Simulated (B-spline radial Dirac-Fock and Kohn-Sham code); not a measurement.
X-ray scattering factor of Pt⁺

System: platinum as Pt⁺, [Xe] 4f14 5d9, inside a Watson sphere of charge -1 and radius 2.2 Å (a model of the Madelung potential; inside it an electron's potential energy is raised by 6.5 eV).

Method: Dirac-Fock densities. Computed with a radial atomic solver. f₀ is the Fourier transform of the spherical electron density, S the Waller-Hartree incoherent function, and s = sin θ/λ. The electron scattering factor follows from the Mott-Bethe formula f_e = 0.023934 Å⁻¹·(Z − f₀)/s².

```tsv
s (Å⁻¹)	f₀	S	f_e (Å)
0	77.000	0.000	–
0.05	76.131	0.987	17.895
0.1	73.736	3.399	10.206
0.15	70.320	6.230	8.169
0.2	66.424	8.902	6.927
0.25	62.453	11.355	5.954
0.3	58.646	13.700	5.147
0.35	55.113	16.009	4.472
0.4	51.884	18.283	3.907
0.45	48.950	20.493	3.434
0.5	46.278	22.603	3.037
0.6	41.582	26.431	2.421
0.7	37.535	29.698	1.976
0.8	33.963	32.495	1.647
0.9	30.774	34.963	1.395
1	27.936	37.211	1.198
1.1	25.440	39.303	1.040
1.2	23.281	41.266	0.909
1.4	19.899	44.876	0.709
1.6	17.542	48.133	0.565
1.8	15.874	51.053	0.459
2	14.595	53.621	0.379
2.5	11.967	58.547	0.253
3	9.599	61.907	0.182
3.5	7.675	64.373	0.137
4	6.338	66.304	0.107
5	4.932	69.148	0.070
6	4.176	71.107	0.049
```

f₀ starts at the number of electrons, 77, and has fallen to half at s ≈ 0.68 Å⁻¹. The sum of ⟨r²⟩ over the electrons is 48.23 bohr². For an ion f_e diverges as s goes to zero, because of the net charge.
